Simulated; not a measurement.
Results of a calculation; reference values are marked as such.
Species: Sg2+. Configuration: [Rn] 5f14 6d3 7s1 (the NIST ground configuration).

Level of theory: scalar-relativistic Kohn-Sham, r2SCAN, spin-unpolarised, spherical densities, finite nucleus; meta-GGA in the generalised Kohn-Sham scheme; Fermi nuclear charge, rms radius 5.97 fm (estimated from 0.836 A^(1/3) + 0.57 fm) (a radial shooting solver on a logarithmic mesh with Libxc functionals).

Energy parts (hartree):
part                        energy
total                  -40458.4924
kinetic                 51260.4669
electron-nucleus      -105711.5022
Hartree                 14606.0031
exchange-correlation     -613.4602

Orbitals (lengths in bohr, moments of r in powers of bohr; r(max) is where P^2 peaks):
orbital  occ.  eigenvalue (hartree)      <r>      <r^2>    r(max)
1s          2             -6096.298  0.01087  0.0001702  0.006074
2s          2             -1210.484  0.04557   0.002492   0.03812
2p          6             -943.5172  0.04465   0.002455   0.03432
3s          2             -320.2729   0.1183    0.01607    0.1093
3p          6             -248.2145   0.1262    0.01853    0.1160
3d         10             -199.0461   0.1160    0.01570   0.09582
4s          2             -89.18767   0.2529    0.07220    0.2424
4p          6             -65.75759   0.2792    0.08851    0.2664
4d         10             -46.93152   0.2884    0.09557    0.2690
4f         14             -28.68121   0.2763    0.08823    0.2286
5s          2             -22.17131   0.5077     0.2880    0.4887
5p          6             -14.57284   0.5803     0.3778    0.5522
5d         10              -7.91086   0.6620     0.4969    0.6104
6s          2              -4.05938    1.083      1.310     1.001
6p          6              -2.18568    1.362      2.084     1.217
5f         14              -1.78586   0.8598     0.8765    0.7019
7s          1              -0.79394    2.666      7.926     2.395
6d          3              -0.73896    2.049      4.835     1.668

The highest occupied level is 6d at -20.108 eV. The density falls to 0.001 e/bohr^3 at r = 4.08 bohr.

Timing: the calculation behind this took 0.16 s of wall time on one thread (processor not recorded).
